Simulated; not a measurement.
Reactions of C2H7InOSi, SMILES `O=C[SiH2][CH2][InH2]`.

Computed with an electronic-structure code on PBE0-D4/def2-TZVP structures; ΔE is electronic, products minus reactants. CCSD(T)/CBS is the MP2 limit (def2-TZVPP, def2-QZVPP) plus CCSD(T) − MP2 in def2-TZVPP, frozen cores. This one scheme is used for every species, atoms too. Functionals use def2-TZVPP. Open shells (•) are unrestricted, without spin–orbit coupling. Spin–orbit coupling would lower the free atoms: a little for C, O, Si; strongly for In. Elements past krypton have def2 core potentials. For Br, In outer-core shells are correlated without core-valence functions, so the limit isn't a true one: a few kJ/mol of doubt a bond, and 10 to 20 or more in all where bonds break to atoms. Scalar relativity is left out up to krypton. One conformer a species, not always the lowest.

```
                                                                      reaction  r2SCAN-D4 (kJ/mol)  CCSD/CBS(def2) (kJ/mol)  PBE-D4 (kJ/mol)  CCSD(T)/CBS(def2) (kJ/mol)
                         `O=C[SiH2][CH2][InH2]` + H₂ → `C[SiH2]C=O` + `[InH3]`                 -27                      -24              -24                         -18
`O=C[SiH2][CH2][InH2]` + `C[S][AlH][OH]` → `C[S][AlH][O][InH2]` + `C[SiH2]C=O`                 -66                      -65              -59                         -64
                   `O=C[SiH2][CH2][InH2]` + NH₃ → `N[SiH2]C=O` + `[CH3][InH2]`                 -33                      -32              -27                         -29
                  `O=C[SiH2][CH2][InH2]` + HBr → `O=C[SiH2]Br` + `[CH3][InH2]`                 -77                      -76              -74                         -74
               `O=C[SiH2][CH2][InH2]` + `OCS` → `O=COCS` + `[SiH3][CH2][InH2]`                 -71                      -56              -65                         -58
                   `O=C[SiH2][CH2][InH2]` + BH₃ → `B[SiH2][CH2][InH2]` + `C=O`                   3                        2               -1                           2
                     `O=C[SiH2][CH2][InH2]` + H–F → `[F][InH2]` + `C[SiH2]C=O`                 -96                      -83              -89                         -80
                         `O=C[SiH2][CH2][InH2]` → 2 C• + 7 H• + In• + O• + Si•                3961                     3899             4004                        3961
                  `O=C[SiH2][CH2][InH2]` + HCl → `O=C[SiH2]Cl` + `[CH3][InH2]`                 -79                      -76              -75                         -74
```

Largest T1 diagnostic: 0.016, for `[F][InH2]`.

Wall-clock times of runs on species here (2 to 12 atoms): PBE-D4/def2-TZVPP single point (21 runs), 0.1 to 4.2 s each on 2 to 4 threads, plus one NVIDIA H100 GPU for one of the runs; r2SCAN-D4/def2-TZVPP single point (21 runs), 0.2 to 8.5 s each on 2 to 4 threads, plus one NVIDIA H100 GPU for one of the runs; PBE0-D4/def2-TZVP relaxation (21 runs), 0.15 s to 3.1 min each on 2 to 4 threads, plus one NVIDIA H100 GPU for one of the runs; PBE0-D4/def2-TZVP vibrational analysis (19 runs), 0.15 s to 3.3 min each on 2 to 4 threads. They ran on various AMD EPYC, Arm Neoverse and Intel Xeon processors (where recorded). Some hosts and some GPUs were shared, and the program was a development build.
